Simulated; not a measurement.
Reactions of `CO[Si](Cl)(Cl)[SeH]`.

Isolated molecules relaxed with PBE0-D4/def2-TZVP; ΔE leaves out vibrations. CBS: MP2 limit from def2 TZ/QZ plus the TZ coupled-cluster correction, frozen cores. This one scheme is used for every species. DFT in def2-TZVPP. Open shells (•) are unrestricted, without spin–orbit coupling. Elements past krypton have def2 core potentials. For In, Se outer-core shells are correlated without core-valence functions, which leaves a few kJ/mol of doubt a bond. Scalar relativity is left out up to krypton. One conformer a species, not always the lowest.

```tsv
reaction	CCSD(T)/CBS(def2) (kJ/mol)
`CO[Si](Cl)(Cl)[SeH]` + `[CH3][InH][Cl]` → `[CH3][In]([Cl])[SeH]` + `CO[SiH](Cl)Cl`	-63
`CO[Si](Cl)(Cl)[SeH]` + `CO[Si](F)(F)S` → `CO[Si](F)(F)S[Si](Cl)(Cl)OC` + H₂Se	-4
`CO[Si](Cl)(Cl)[SeH]` → `C[O]`• + `Cl[Si](Cl)[SeH]`•	507
`CO[Si](Cl)(Cl)[SeH]` + dimethylamine → `CO[Si](Cl)(Cl)N(C)C` + H₂Se	?
`CO[Si](Cl)(Cl)[SeH]` + H₂ → H₂Se + `CO[SiH](Cl)Cl`	39
```

(1) Fill in the missing values. (Best estimate.)

Largest T1 diagnostic: 0.019, for `C[O]`•.

## Answers

(1) The program gave: `CO[Si](Cl)(Cl)[SeH]` + dimethylamine → `CO[Si](Cl)(Cl)N(C)C` + H₂Se: -14.3 kJ/mol.

Wall-clock times of runs on species here: PBE0-D4/def2-TZVP vibrational analysis (9 runs), 0.15 s to 4.9 min each. They ran on 2 to 4 threads of various AMD EPYC and Arm Neoverse processors (where recorded). Some shared hosts; development build.
